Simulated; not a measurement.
SiHMe2I (C₂H₇ISi). Charge 0, multiplicity 1. Geometry relaxed at PBE-D4/def2-SVP.

```tsv
atom	x (Å)	y (Å)	z (Å)
Si1	-0.437	0.033	0.507
H2	-1.884	0.408	0.671
C3	0.568	1.506	-0.097
H4	0.469	2.366	0.594
H5	0.209	1.820	-1.100
H6	1.642	1.242	-0.175
C7	-0.260	-1.466	-0.618
H8	-0.843	-2.325	-0.231
H9	0.802	-1.773	-0.697
H10	-0.632	-1.220	-1.635
I11	0.367	-0.590	2.780
```

In the def2 sets I takes a core potential; there is no spin–orbit coupling.

(1) Estimate the harmonic wavenumbers at RKS PBE-D4/def2-SVP (unscaled). Is this a minimum?

Answers

(1) 151, 159, 163, 175, 216, 331, 600, 634, 668, 679, 752, 831, 850, 874, 1211, 1217, 1369, 1375, 1378, 1388, 2159, 2973, 2974, 3072, 3073, 3090, 3091 cm⁻¹. Yes, no mode is imaginary beyond noise. Zero-point energy 212.1 kJ/mol. Run time 47 s (4 threads of Arm Neoverse V1 on a shared host).
